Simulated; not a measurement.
A set of 12 reactions (bond dissociation), with CCSD(T)/CBS values in kJ/mol:

| reaction | ΔE |
| --- | --- |
| `F[SiH2]C[SiH3]` → H• + `F[SiH2]C[SiH2]`• | 412.0 |
| `C[O][Ga]([NH2])[OH]` → `[NH2][Ga][OH]`• + `C[O]`• | 424.2 |
| `CC(F)CCF` → `[CH2]C(C)F`• + `[CH2]F`• | 419.5 |
| `F[SiH2]C[SiH3]` → F• + `[SiH2]C[SiH3]`• | 662.4 |
| `SCC1CO1` → `[CH2]C1CO1`• + `[SH]`• | 324.8 |
| `F[SiH2]C[SiH3]` → `[CH2][SiH3]`• + `F[SiH2]`• | 407.7 |
| `CC(F)CCF` → `F[CH]CCF`• + `[CH3]`• | 416.1 |
| `[BH2][GeH]([CH3])[SiH3]` → `[BH2]`• + `[CH3][GeH][SiH3]`• | 357.9 |
| `O[Si@H](F)[Si@@H](O)F` → 2 `O[SiH]F`• | 341.3 |
| `C[CH](C)[Al]([Cl])[Cl]` → `[Cl][Al][Cl]`• + `C[CH]C`• | 323.8 |
| `[SiH3]CN[SiH3]` → `[CH2][SiH3]`• + `[NH][SiH3]`• | 378.3 |
| `[CH3][Ga]([OH])[GeH3]` → `[CH3][Ga][OH]`• + `[GeH3]`• | 311.9 |

Isolated molecules relaxed with PBE0-D4/def2-TZVP; ΔE leaves out vibrations. CBS: MP2 limit from def2 TZ/QZ plus the TZ coupled-cluster correction, frozen cores. This one scheme is used for every species, atoms too. Functionals use def2-TZVPP. B3LYP here is the variant with VWN-RPA as its local correlation; programs differ in this. No spin–orbit coupling; open shells (•) take unrestricted orbitals. Spin–orbit coupling would lower the free atoms: a little for F. Bonds to Ga, Ge are less sure, by a few kJ/mol each and by 10 to 20 or more in all where they break to atoms, as the def2 sets lack core-valence functions. Scalar relativity is left out up to krypton. Each species was taken in one conformer, which may not be the lowest.

**Question.** Give the mean, mean absolute and largest difference (level minus CCSD(T)/CBS, kJ/mol) for: PBE-D4, r2SCAN-D4, B3LYP-D4, ωB97M-V, B2PLYP, PBE0, HF/def2-TZVPP, CCSD/def2-TZVPP, CCSD(T)/def2-TZVPP, HF/def2-QZVPP, SCS-MP2/def2-QZVPP, HF/CBS(def2), MP2/CBS(def2), CCSD/CBS(def2). (An estimate is asked.)

**Answer.** The calculation gave: 
| level | mean | mean absolute | largest |
| --- | --- | --- | --- |
| PBE-D4 | -20.2 | 20.2 | -49.0 |
| r2SCAN-D4 | -33.8 | 33.8 | -50.6 |
| B3LYP-D4 | -25.9 | 25.9 | -48.2 |
| ωB97M-V | -5.3 | 5.7 | -28.6 |
| B2PLYP | -22.4 | 22.4 | -32.7 |
| PBE0 | -27.3 | 27.3 | -51.2 |
| HF/def2-TZVPP | -127.0 | 127.0 | -167.6 |
| CCSD/def2-TZVPP | -19.8 | 19.8 | -30.7 |
| CCSD(T)/def2-TZVPP | -11.2 | 11.2 | -22.0 |
| HF/def2-QZVPP | -127.6 | 127.6 | -164.4 |
| SCS-MP2/def2-QZVPP | 6.3 | 8.3 | 17.9 |
| HF/CBS(def2) | -127.7 | 127.7 | -164.0 |
| MP2/CBS(def2) | 15.4 | 17.8 | 35.4 |
| CCSD/CBS(def2) | -8.6 | 8.6 | -13.4 |

The largest T1 diagnostic in the set is 0.019, for `C[O]`• (customary mark 0.045).

CCSD(T)/CBS is a level of theory with its own doubt, and the functionals carry their triple-zeta basis error, so these figures describe this set and don't rank the functionals.

Wall times of runs on species here (2 to 14 atoms): PBE-D4/def2-TZVPP single point (29 runs), 0.45 to 10 s each on 2 to 4 threads; B3LYP-D4/def2-TZVPP single point (29 runs), 0.45 to 10 s each on 2 to 4 threads; B97M-V/def2-TZVPP single point (28 runs), 1.1 to 21 s each on 2 to 4 threads; CCSD(T)/def2-QZVPP single point (7 runs), 5.5 to 38 s each on 2 threads, plus one NVIDIA H100 GPU for 2 of the runs; MP2/def2-QZVPP single point (22 runs), 4.7 to 48 s each on 2 to 4 threads; PBE0-D4/def2-TZVP vibrational analysis (28 runs), 1.7 s to 6 min each on 2 to 4 threads. They ran on various AMD EPYC, Arm Neoverse and Intel Xeon processors (where recorded). Some hosts and some GPUs were shared, and the program was a development build.
